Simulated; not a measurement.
Q: Spin polarisation of the 6p2 shell in the polonium ion Po2+. Start: [Hg] 6p(up 1, down 1); electrons of 6p are moved from spin down to spin up, other shells keep equal spins. All-electron calculation, non-relativistic Kohn-Sham, LDA (Slater exchange, Perdew-Wang correlation), spin-polarised, spherical densities, point nucleus. Program: a radial shooting solver on a logarithmic mesh with Libxc functionals. Estimate the energy gained and the exchange splitting at a moment of 2 Bohr magnetons.

A: At moment 2 the spin-polarisation energy is -0.647 eV and the 6p exchange splitting 1.312 eV, that is 0.656 eV per Bohr magneton; E = -I m^2/4 would give I = 0.647 eV.

Two timed runs behind this took 0.17 s of wall time each, on one thread (processor not recorded).
